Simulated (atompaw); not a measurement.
Before and after: PAW (atompaw) potential for Np (Z = 93)

```
Element                 : Np (Z = 93)
Generator               : atompaw 4.2.0.5
Type                    : PAW
Functional              : PBE
Relativity              : scalar-relativistic
Frozen core             : [Rn]
Valence charge          : 7
Reference configuration : 5f5 6d0 7s2 7p0
Partial waves           : 7s (bound): rc 3.00 bohr; 7s channel at 2.15 Ry: rc 3.00 bohr; 7p (bound, empty): rc 3.00 bohr; 7p channel at 3.55 Ry: rc 3.00 bohr; 6d (bound, empty): rc 3.00 bohr; 6d channel at 2.55 Ry: rc 3.00 bohr; 5f (bound): rc 3.00 bohr; 5f channel at 1 Ry: rc 1.40 bohr
Local potential         : bessel scheme, radius 2.50 bohr
Core correction         : smooth core density matched at 2.50 bohr
Augmentation charge     : besselshape compensation charge, radius 2.25 bohr; PAW radius 3.00 bohr; waves and projectors: custom rrkj gramschmidtortho
```

Change: local potential vpsmatchnc scheme with l = 4 at 0 Ry, radius 2.50 bohr.

Cutoffs: the cutoffs (Ry, on a coarse ladder) from which the occupation-weighted sum of valence levels, in a spherical-Bessel basis at the reference potential, stays within 10 and 1 mRy of its value at 400 Ry; they do not see the model core or the augmentation charge, which bear on the density cutoff.

Q: What does the change do?

A: The potential gets neither clearly harder nor softer (15 Ry and 18 Ry → 15 Ry and 18 Ry); both files keep a bound ghost (p, s); the range in which the s phases agree narrows (upper end 3.9 → 0.4); the range in which the p phases agree narrows (upper end at the end of the scan → 0.6).

```csv
quantity,base,changed
"cutoff, loose",15 Ry,15 Ry
"cutoff, tight",18 Ry,18 Ry
bound ghosts,"p, s","p, s"
s: phases at 3.02 bohr within 0.05 rad from the reference energy up to (Ry; the scan ends near 5),3.9,0.4
p: phases at 3.02 bohr within 0.05 rad from the reference energy up to (Ry; the scan ends near 5),to the end of the scan,0.6
d: phases at 3.02 bohr within 0.05 rad from the reference energy up to (Ry; the scan ends near 5),3.2,3.6
f: phases at 3.02 bohr within 0.05 rad from the reference energy up to (Ry; the scan ends near 5),4.6,4.6
lowest overlap eigenvalue by channel,"s 0.67, p 0.08, d 0.37, f 0.42","s 0.75, p 0.00, d 0.04, f 0.61"
```

 A true bound ghost makes a file unfit for plane-wave use even where its test errors are small: the radial tests pick states by their node count and pass the ghost by. The cutoffs see the waves, projectors and local potential, not the compensation charge or the core.

The phases are scanned on a grid, which can step over a narrow ghost, so a range of agreement may be shorter than given.

Timing: of two timed runs behind this, the shorter needed 45 s of wall time and the longer 46 s, on one thread (processor not recorded).
